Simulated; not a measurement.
Results of a calculation; reference values are marked as such.
Exchange energies: the exact (Fock) value of the Kohn-Sham orbitals and density-functional approximations, as 100 (|E| - |E exact|)/|E exact|, negative where the magnitude is too small. Species: Sr+ [Kr] 5s1; Th4+ [Rn]; As3+ [Ar] 3d10 4s2; Ac2+ [Rn] 7s1; No [Rn] 5f14 7s2. Level of theory: non-relativistic Kohn-Sham, PBE, spin-polarised, spherical densities, point nucleus (a radial shooting solver on a logarithmic mesh with Libxc functionals). Every spin shell is full or empty, so the densities are truly spherical. Functionals are evaluated on that one density, not self-consistently.

functional,Sr+,Th4+,As3+,Ac2+,No
exact (hartree),-101.776,-414.734,-80.4798,-408.069,-511.719
LDA,-5.44,-3.66,-5.63,-3.67,-3.36
B88,+0.05,+0.02,+0.21,+0.02,+0.09
PBE,-0.42,-0.38,-0.27,-0.38,-0.29
revPBE,-0.25,-0.30,-0.06,-0.30,-0.22
PW86,-0.01,-0.47,+0.25,-0.46,-0.42
OPTX,+0.92,+1.97,+0.95,+1.96,+2.22
SOGGA,-2.51,-1.77,-2.49,-1.77,-1.59
B86b,+0.04,-0.05,+0.23,-0.05,+0.02
EV93,-0.08,-0.59,+0.27,-0.59,-0.53
revTPSS,-0.84,-0.94,-0.65,-0.94,-0.85
SCAN,+0.24,0.00,+0.33,0.00,+0.02
r2SCAN,-0.04,-0.24,+0.07,-0.24,-0.21
TASK,-2.42,-1.77,-2.45,-1.79,-1.63
MVS,+0.03,+0.02,+0.10,+0.02,+0.05

Run times: 5 timed runs behind this needed 0.26 to 0.52 s of wall time each (median 0.43 s), on one thread of Arm Neoverse N1. The hosts were shared with other jobs.
